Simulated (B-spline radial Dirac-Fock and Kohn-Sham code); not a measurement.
# Magnetic form factor of the 5f shell of Bk³⁺

System: the Bk³⁺ ion in the configuration [Rn] 5f6 6d2 (an excited configuration).

Method: Dirac-Fock densities. Computed with a radial finite-basis atomic code. ⟨j_K⟩ is the integral of the 5f radial density with the spherical Bessel function j_K(4πsr), s = sin θ/λ.

```
s (Å⁻¹)     ⟨j0⟩     ⟨j2⟩    ⟨j4⟩    ⟨j6⟩
      0   1.0000   0.0000  0.0000  0.0000
   0.05   0.9748   0.0100  0.0000  0.0000
    0.1   0.9032   0.0378  0.0007  0.0000
   0.15   0.7961   0.0773  0.0031  0.0001
    0.2   0.6683   0.1206  0.0084  0.0004
   0.25   0.5344   0.1605  0.0173  0.0013
    0.3   0.4064   0.1919  0.0294  0.0032
   0.35   0.2925   0.2121  0.0438  0.0062
    0.4   0.1971   0.2205  0.0591  0.0106
   0.45   0.1214   0.2184  0.0740  0.0162
    0.5   0.0646   0.2076  0.0872  0.0227
    0.6  -0.0018   0.1698  0.1059  0.0371
    0.7  -0.0238   0.1237  0.1126  0.0509
    0.8  -0.0216   0.0805  0.1086  0.0616
    0.9  -0.0092   0.0460  0.0970  0.0681
      1   0.0049   0.0214  0.0814  0.0703
    1.1   0.0165   0.0061  0.0644  0.0685
    1.2   0.0241  -0.0020  0.0483  0.0639
    1.4   0.0284  -0.0043  0.0224  0.0495
    1.6   0.0235   0.0013  0.0069  0.0336
```

Radial moments of the shell: ⟨r²⟩ = 1.389, ⟨r⁴⟩ = 3.543, ⟨r⁶⟩ = 15.64 in powers of bohr.
